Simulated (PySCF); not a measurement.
C₄H₁₂BN.
Z-matrix (Å and degrees, PBE0-D3(BJ)/def2-SVP geometry), rows numbered from 1:
```
B 
N   1  1.6285
C   2  1.4631  1  115.14
C   3  1.5312  2  117.64  1   -65.42
C   4  1.5423  3   87.84  2  -143.17
C   3  1.5374  2  119.85  1  -171.82
H   1  1.2250  2  106.31  3    64.57
H   1  1.2268  2  105.61  3   -55.71
H   1  1.2261  2  105.32  3  -175.53
H   2  1.0224  1  108.23  3  -122.94
H   2  1.0218  1  107.80  3   122.86
H   3  1.0999  2  106.68  1    59.89
H   4  1.1017  3  110.89  2   -30.71
H   4  1.0977  3  117.55  2    94.46
H   5  1.1001  4  111.97  3   -93.53
H   5  1.0989  4  117.63  3   139.91
H   6  1.1003  3  118.13  2   -97.01
H   6  1.1028  3  111.17  2    29.45
```

Method: PBE0-D3(BJ)/def2-SVP geometry optimisation, gas phase (PySCF).

Masses are those of the commonest isotopes; rigid-rotor values at the optimised geometry. The values belong to one conformer with, in the numbering `[BH3-:1][NH2+:2][CH:3]1[CH2:4][CH2:5][CH2:6]1`, B1–N2–C3–C4 -65°, N2–C3–C4–C5 -143°, C3–C4–C5–C6 19°, C4–C5–C6–C3 -19°, N2–C3–C6–C5 141°.

Give the principal moments of inertia and the rotational constants in cm⁻¹.

Ia = 64.41, Ib = 226.02, Ic = 264.18 u·Å²; 505379 MHz·u·Å²/I gives 7846, 2236 and 1913 MHz, that is A = 0.26171, B = 0.07458, C = 0.06381 cm⁻¹.

Classify the top.

An asymmetric top: κ = (2 × 2236 − 7846 − 1913)/(7846 − 1913) = -0.89.

Is it planar, by Δ = Ic − Ia − Ib?

Not planar: Δ = Ic − Ia − Ib = -26.25 u·Å². For a rigid frame Δ = −2 Σ m c², so Σ m c² = 13.13 u·Å² lies off the ab plane: 10.51 from hydrogen and 2.61 from heavier atoms. The atom farthest from that plane is 1.45 Å away.

Give the other two planar moments, Paa and Pbb, and the rms extents of the mass along the axes.

Paa = Σ m a² = (Ib + Ic − Ia)/2 = 212.90 and Pbb = Σ m b² = (Ia + Ic − Ib)/2 = 51.29 u·Å². With the mass M = 85.11 u, the rms extents √(P/M) along a, b and c are 1.58, 0.78, 0.39 Å.

Give the coordinates in the principal-axis frame, origin at the centre of mass.

The sense of each axis is arbitrary; atoms in the order of the calculation.
```
atom  mass (u)   a (Å)   b (Å)   c (Å)
  B1    11.009   2.511  -0.422   0.090
  N2    14.003   1.278   0.593  -0.227
  C3    12.000  -0.007   0.213   0.361
  C4    12.000  -0.664  -1.077  -0.139
  C5    12.000  -2.026  -0.366  -0.004
  C6    12.000  -1.281   0.984  -0.019
  H7     1.008   2.227  -1.487  -0.446
  H8     1.008   2.568  -0.501   1.313
  H9     1.008   3.501   0.108  -0.403
 H10     1.008   1.180   0.670  -1.242
 H11     1.008   1.546   1.523   0.101
 H12     1.008   0.142   0.181   1.451
 H13     1.008  -0.405  -1.266  -1.193
 H14     1.008  -0.476  -1.996   0.430
 H15     1.008  -2.497  -0.561   0.971
 H16     1.008  -2.773  -0.542  -0.791
 H17     1.008  -1.622   1.786   0.652
 H18     1.008  -1.211   1.389  -1.043
```

List the rotational levels J(Ka,Kc) to J = 3 (MHz).

Above 0(0,0):
J = 1: 1(0,1) 4149, 1(1,1) 9759, 1(1,0) 10082
J = 2: 2(0,2) 12433, 2(1,2) 17734, 2(1,1) 18703, 2(2,1) 35533, 2(2,0) 35546
J = 3: 3(0,3) 24826, 3(1,3) 29688, 3(1,2) 31625, 3(2,2) 47980, 3(2,1) 48047, 3(3,1) 76845, 3(3,0) 76845

Which lines would a microwave search look for?

The dipole components are |μa| = 4.63 D, |μb| = 3.06 D, |μc| = 0.96 D. Intensities carry the squares of the components, which stand as 1.00 : 0.44 : 0.04 (a : b : c). Some lines, for components of 0.1 D or more:

```csv
type,branch,"J(Ka,Kc)",MHz,lower level (cm⁻¹)
b,R,"4(1,3) ← 3(2,2)",859,1.600
b,Q,"1(1,0) ← 1(0,1)",5933,0.138
b,R,"4(0,4) ← 3(1,3)",11600,0.990
c,R,"2(1,1) ← 1(0,1)",14554,0.138
b,Q,"5(2,3) ← 5(1,4)",15417,2.346
c,Q,"4(2,3) ← 4(1,3)",15726,1.629
b,R,"5(0,5) ← 4(1,4)",16157,1.521
a,R,"4(2,3) ← 3(2,2)",16585,1.600
b,Q,"2(2,1) ← 2(1,2)",17799,0.592
a,R,"5(0,5) ← 4(0,4)",20481,1.377
c,Q,"4(3,2) ← 4(2,2)",28701,2.160
b,Q,"5(3,3) ← 5(2,4)",28975,2.845
b,R,"5(3,3) ← 4(2,2)",49488,2.160
c,R,"5(3,2) ← 4(2,2)",49498,2.160
c,R,"5(3,3) ← 4(2,3)",49690,2.154
b,Q,"5(5,1) ← 5(4,2)",51915,5.158
b,R,"4(4,1) ← 3(3,0)",56998,2.563
c,R,"5(4,2) ← 4(3,2)",61151,3.118
b,R,"5(4,1) ← 4(3,2)",61151,3.118
b,R,"5(5,0) ← 4(4,1)",72690,4.465
```

Estimate the classical rotational partition function at 10 K, 25 K and 100 K.

Point group C1, symmetry number σ = 1; q = (√π/σ)·√((kT/h)³/(ABC)), k/h = 20836.6 MHz/K: 920 at 10 K, 3640 at 25 K, 29100 at 100 K.

Stationary, but not proved a minimum. No vibrational averaging or centrifugal distortion is included, and the geometry carries the error of its method. A rigid rotor knows nothing of internal rotation, which can split or shift real lines. Quadrupole hyperfine structure (11B, 14N) is left out.

Run time: the PBE0-D3(BJ)/def2-SVP geometry optimisation behind this (18 atoms in its input) took 99 s of wall time on one thread (processor not recorded).
